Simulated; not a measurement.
Consider the redistribution: `C=C(O)B(O)O` + `NBF` → `NB(O)O` + `C=C(O)BF`.

Isolated molecules relaxed with PBE0-D4/def2-TZVP; ΔE leaves out vibrations. CBS: MP2 limit from def2 TZ/QZ plus the TZ coupled-cluster correction, frozen cores. This one scheme is used for every species. Each species was taken in one conformer, which may not be the lowest.

```tsv
species	MP2/def2-QZVPP energy (Eh)
`C=C(O)B(O)O`	-329.39675
`NBF`	-181.12659
`NB(O)O`	-232.31879
`C=C(O)BF`	-278.18596
```

Question: Work out ΔE.

Answer: ΔE = (-232.31879) + (-278.18596) − (-329.39675) − (-181.12659) = 0.01859 Eh = +0.51 eV. CCSD(T)/CBS gives +0.50 eV.

Largest T1 diagnostic among the species: 0.013.

In def2-TZVPP, CCSD(T) changes the Hartree–Fock value by +0.09 eV (the triples alone add +0.01 eV) and MP2 changes it by +0.09 eV. Leaving LDA and LC-ωPBE aside and taking each functional with its dispersion term where it has one, the values, not all of them listed here, spread over 0.03 eV, from BHLYP-D4 to CAM-B3LYP-D4. LDA lies +0.06 eV from PBE without D4. At CCSD(T), def2-SVP lies +0.12 eV from the extrapolated value and def2-TZVPP +0.01 eV.

Wall times of runs on species here (6 to 11 atoms): PBE0-D4/def2-TZVPP single point (4 runs), 0.45 to 2.6 s each; PBE0-D4/def2-TZVP vibrational analysis (4 runs), 11 s to 2.7 min each. They ran on 2 to 4 threads of Arm Neoverse V2 (where recorded). Some hosts were shared with other jobs. The program was a development build.
